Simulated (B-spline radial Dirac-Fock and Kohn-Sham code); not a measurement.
Pa 7s: cross section and angular parameters

System: atomic protactinium, configuration 1s2 2s2 2p6 3s2 3p6 3d10 4s2 4p6 4d10 4f14 5s2 5p6 5d10 5f2 6s2 6p6 6d1 7s2; threshold 5.43 eV (orbital energy of the model). Method: Dirac-Hartree-Slater photoionisation with a Latter tail; cross sections with all multipoles, angular parameters from the dipole term and its interference with E2. Computed with a radial atomic solver.

Input of the calculation (task.json; shells as n, l, electrons):

```json
{"items": [{
  "Z": 91,
  "q": 0,
  "cfg": [[1, 0, 2], [2, 0, 2], [2, 1, 6], [3, 0, 2], [3, 1, 6], [3, 2, 10], [4, 0, 2], [4, 1, 6], [4, 2, 10], [4, 3, 14], [5, 0, 2], [5, 1, 6], [5, 2, 10], [5, 3, 2], [6, 0, 2], [6, 1, 6], [6, 2, 1], [7, 0, 2]],
  "A": 231,
  "rrms": 5.6995,
  "do": "xps",
  "hv": [55.8, 150, 192.0, 210.0, 257.0, 261.0, 296.0, 330.0, 341.0, 400, 417.0, 600, 702.0, 773.0, 1030.0, 1310.0, 1370.0, 1380.0, 1960.0, 2000, 2020.0, 2790.0, 4590.0, 5414.7, 6000, 6220.0, 8550.0, 8660.0, 9251.7, 15000],
  "edges": {"K": 112601.0, "L1": 21105.0, "L2": 20314.0, "L3": 16733.0, "M1": 5367.0, "M2": 5001.0, "M3": 4174.0, "M4": 3611.0, "M5": 3442.0, "N1": 1387.0, "N2": 1224.0, "N3": 1007.0, "N4": 743.0, "N5": 708.0, "N6": 371.0, "N7": 360.0, "O1": 310.0, "O2": 232.0, "O3": 187.0, "O4": 94.0, "O5": 94.0}
}]}
```

Launch: `python xray2_run.py task.json out`

For linearly polarised light dσ/dΩ = σ/(4π) [1 + β P₂(cos θ) + (δ + γ cos²θ) sin θ cos φ], with θ from the polarisation vector and φ the angle between the beam and the projection of the electron momentum on the plane normal to the polarisation.

```tsv
hν (eV)	σ (kb)	β	γ
55.8	18.7	-0.478	-0.088
150	5.55	0.777	0.074
192	4.13	0.983	0.148
210	3.69	1.047	0.176
257	2.87	1.174	0.238
261	2.82	1.183	0.243
296	2.40	1.252	0.283
330	2.08	1.305	0.318
341	2.00	1.320	0.328
400	1.61	1.386	0.377
417	?	?	?
600	0.909	1.517	0.482
702	0.723	1.557	0.514
773	0.628	1.580	0.531
1030	0.409	1.639	0.569
1310	0.282	1.679	0.580
1370	0.263	1.686	0.579
1380	0.260	1.687	0.579
1960	0.149	1.734	0.545
2000	0.145	1.736	0.542
2020	0.142	1.738	0.540
2790	0.0843	1.772	0.460
4590	0.0361	1.813	0.245
5414.7	0.0271	1.824	0.160
6000	0.0226	1.830	0.105
6220	0.0212	1.832	0.086
8550	0.0120	1.848	-0.073
8660	0.0117	1.849	-0.079
9251.7	0.0103	1.852	-0.106
15000	0.00411	1.868	-0.198
```

Question: Give the values at 417 eV.

Answer: σ = 1.52 kb, β = 1.402, γ = 0.389. For an s subshell δ is negligible.
